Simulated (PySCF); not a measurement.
**Telling isomers of C$_{4}$H$_{12}$N$_{2}$OSi apart by NMR**

[PySCF 2.14: PBE0/pcSseg-1 with gauge-including orbitals; geometry: GFN2-xTB; averaged over atoms made equivalent by symmetry, fast rotation or ring inversion; one computed conformer; non-relativistic Hamiltonian; isolated molecule]

References, each an isolated molecule treated in the same way: 1H (σref 31.72), 13C (σref 186.93) vs TMS. Where no couplings were computed, multiplicities follow the n + 1 count of equivalent neighbours, and m marks all less simple cases (inequivalent or close neighbours, rings, F or P nearby). Acid and N–H amide carbonyl carbons lie up to 10 ppm further downfield in solution (hydrogen bonding). Shifts are as computed. Against solution values, carbons near 30 ppm lie about +3 ppm off and those near 130 ppm about +5 ppm. Of 1211 compounds with measured shifts, 218 miss one by over three times the rms of a fit or turn the order of signals round; such compounds aren't used in these exercises. OH and NH positions are gas-phase values without hydrogen bonding to other molecules.

(1) Tabulate the signals of `CC(C)[Si@H](N)C(N)=O`, `CC(=O)N[SiH2]N(C)C`, `C=C[Si@](N)(NC)OC` and their relative energies.

(2) What is the quickest way to tell CC(=O)N[SiH2]N(C)C from C=C[Si@](N)(NC)OC?

(3) What is the quickest way to tell CC(C)[Si@H](N)C(N)=O from CC(=O)N[SiH2]N(C)C?

(4) What is the quickest way to tell CC(C)[Si@H](N)C(N)=O from C=C[Si@](N)(NC)OC?

Results:

(1) 
```json
{"SMILES": "CC(C)[Si@H](N)C(N)=O", "carbon types": "1×C 1×CH 2×CH3", "δC": "183.0, 20.2, 18.6, 18.2", "δH": "5.76 (br s, 2H), 4.79 (d, 1H), 1.21 (d, 3H), 1.11 (d, 3H), 0.91 (m, 1H), 0.32 (br s, 2H)", "E rel. (kcal/mol)": "1.6"}
{"SMILES": "CC(=O)N[SiH2]N(C)C", "carbon types": "1×C 3×CH3", "δC": "177.7, 40.6, 24.5", "δH": "5.06 (s, 2H), 4.32 (br s, 1H), 2.54 (s, 6H), 1.98 (s, 3H)", "E rel. (kcal/mol)": "3.7"}
{"SMILES": "C=C[Si@](N)(NC)OC", "carbon types": "1×CH 1×CH2 2×CH3", "δC": "142.8, 139.6, 52.0, 29.3", "δH": "6.43 (m, 1H), 6.41 (m, 1H), 5.94 (m, 1H), 3.69 (s, 3H), 2.73 (s, 3H), 0.55 (br s, 2H), 0.25 (br s, 1H)", "E rel. (kcal/mol)": "0.0"}
```

Energies are electronic energies at PBE0/pcSseg-1 on these geometries, without zero-point or thermal terms, each for the one conformer computed, which needn't be the lowest.

(2) Count the carbon signals: 3 against 4. The first has an amide carbonyl carbon (C) at 177.7 ppm, the second an alkene CH at 142.8 ppm. In the proton spectra the most deshielded non-exchanging signals are 5.06 (s, 2H) and 6.43 (m, 1H).

(3) Count the carbon signals: 4 against 3. The first has an sp3 CH bonded to Si at 18.2 ppm, the second a methyl carbon bonded to N (CH3) at 40.6 ppm. Their most deshielded carbons lie at 183.0 and 177.7 ppm.

(4) Both give the same number of carbon signals, but DEPT or the intensities differ. The first has a carbonyl carbon (C) at 183.0 ppm, the second an alkene CH at 142.8 ppm. In the proton spectra the most deshielded non-exchanging signals are 4.79 (d, 1H) and 6.43 (m, 1H).

Cost: 3 timed runs behind this (PBE0/pcSseg-1 NMR shielding; inputs of 20 atoms) took 20 to 51 s of wall time each, on one thread of various AMD EPYC and Arm Neoverse processors. The hosts were shared, so the times are rough.
